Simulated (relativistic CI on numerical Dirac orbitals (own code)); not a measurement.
## Inner-shell lines of Ta⁶⁹⁺

Calculated at this level of theory: Dirac-Coulomb-Breit CI, orbitals from a KLI potential per configuration, model QED (radiative potential, 1s self-energy scaled to tabulated hydrogen-like ionisation energies), valence Slater integrals scaled by 0.85 (own radial code, finite nucleus).

Configuration list: 1s2.2s2, 1s.2s2.2p, 1s.2s2.3p, 1s2.2s.2p, 1s.2s.2p2, 1s.2s.2p.3p. Levels of other configurations are missing.

The table holds the strongest lines. The upper levels have an inner-shell vacancy. Auger decay, open to those above the ionisation limit, is not computed, and radiative decays to configurations outside the model are missing too. Absolute energies can be off by a few tenths of a per cent, and at this charge the scaling can make term splittings too narrow, so close lines can change order. LS names give the leading component, which can be well under half, for lower levels too. Brackets number the levels in order of energy.

```csv
E (eV),Upper,Lower,A (s⁻¹),gA (s⁻¹)
57084.5,1s.2s.2p2 5P_1 [8],1s2.2s.2p 3P°_1 [3],1.09e+16,3.28e+16
57098.2,1s.2s.2p2 5P_2 [12],1s2.2s.2p 3P°_2 [4],6.16e+15,3.08e+16
57108.8,1s.2s.2p2 3D_2 [15],1s2.2s.2p 1P°_1 [5],6.83e+15,3.42e+16
57109.9,1s.2s.2p2 3D_3 [13],1s2.2s.2p 3P°_2 [4],1.12e+16,7.83e+16
57112.4,1s.2s.2p2 5P_1 [8],1s2.2s.2p 3P°_0 [2],5.70e+15,1.71e+16
57136.8,1s.2s2.2p 3P°_1 [6],1s2.2s2 1S_0 [1],1.16e+16,3.47e+16
57145.9,1s.2s.2p2 3D_1 [17],1s2.2s.2p 1P°_1 [5],9.74e+15,2.92e+16
57163.4,1s.2s.2p2 3P_1 [14],1s2.2s.2p 3P°_2 [4],8.01e+15,2.40e+16
57214.4,1s.2s.2p2 1D_2 [18],1s2.2s.2p 1P°_1 [5],4.47e+15,2.23e+16
57215.4,1s.2s.2p2 3P_0 [9],1s2.2s.2p 3P°_1 [3],1.81e+16,1.81e+16
57290.6,1s.2s.2p2 1D_2 [18],1s2.2s.2p 3P°_2 [4],3.37e+15,1.68e+16
58527.2,1s.2s.2p2 3P_1 [14],1s2.2s.2p 3P°_1 [3],7.23e+15,2.17e+16
58547.2,1s.2s.2p2 5P_3 [20],1s2.2s.2p 3P°_2 [4],5.78e+15,4.05e+16
58548.9,1s.2s.2p2 3D_2 [15],1s2.2s.2p 3P°_1 [3],1.37e+16,6.83e+16
58555.2,1s.2s.2p2 3P_1 [14],1s2.2s.2p 3P°_0 [2],1.23e+16,3.70e+16
58579.2,1s.2s.2p2 3P_0 [16],1s2.2s.2p 3P°_1 [3],2.07e+16,2.07e+16
58586.0,1s.2s.2p2 3D_1 [17],1s2.2s.2p 3P°_1 [3],1.03e+16,3.09e+16
58614.0,1s.2s.2p2 3D_1 [17],1s2.2s.2p 3P°_0 [2],8.43e+15,2.53e+16
58618.1,1s.2s.2p2 1P_1 [23],1s2.2s.2p 1P°_1 [5],2.74e+16,8.22e+16
58629.5,1s.2s2.2p 1P°_1 [11],1s2.2s2 1S_0 [1],2.13e+16,6.38e+16
58631.4,1s.2s.2p2 3P_2 [21],1s2.2s.2p 3P°_2 [4],2.54e+16,1.27e+17
58654.5,1s.2s.2p2 1D_2 [18],1s2.2s.2p 3P°_1 [3],6.57e+15,3.28e+16
58662.6,1s.2s.2p2 3P_2 [24],1s2.2s.2p 1P°_1 [5],6.91e+15,3.46e+16
58663.2,1s.2s.2p2 3S_1 [22],1s2.2s.2p 3P°_2 [4],1.35e+16,4.05e+16
58694.4,1s.2s.2p2 1P_1 [23],1s2.2s.2p 3P°_2 [4],4.57e+15,1.37e+16
58715.7,1s.2s.2p2 1S_0 [25],1s2.2s.2p 1P°_1 [5],1.44e+16,1.44e+16
58738.8,1s.2s.2p2 3P_2 [24],1s2.2s.2p 3P°_2 [4],2.89e+15,1.44e+16
67695.8,1s.2s.2p.3p 3D_2 [28],1s2.2s.2p 3P°_1 [3],2.57e+15,1.28e+16
67779.3,1s.2s.2p.3p 3D_3 [44],1s2.2s.2p 3P°_2 [4],2.56e+15,1.79e+16
68145.1,1s.2s.2p.3p 3D_2 [38],1s2.2s.2p 3P°_1 [3],2.79e+15,1.40e+16
68203.1,1s.2s.2p.3p 3P_2 [53],1s2.2s.2p 3P°_2 [4],3.02e+15,1.51e+16
68212.8,1s.2s.2p.3p 5P_3 [54],1s2.2s.2p 3P°_2 [4],2.60e+15,1.82e+16
68222.1,1s.2s.2p.3p 3P_1 [55],1s2.2s.2p 3P°_2 [4],5.15e+15,1.55e+16
68281.6,1s.2s.2p.3p 3D_2 [43],1s2.2s.2p 3P°_1 [3],2.75e+15,1.37e+16
68285.1,1s.2s2.3p 1P°_1 [35],1s2.2s2 1S_0 [1],5.70e+15,1.71e+16
```

Run time: the run behind this took 0.46 s of wall time on one thread (processor not recorded).
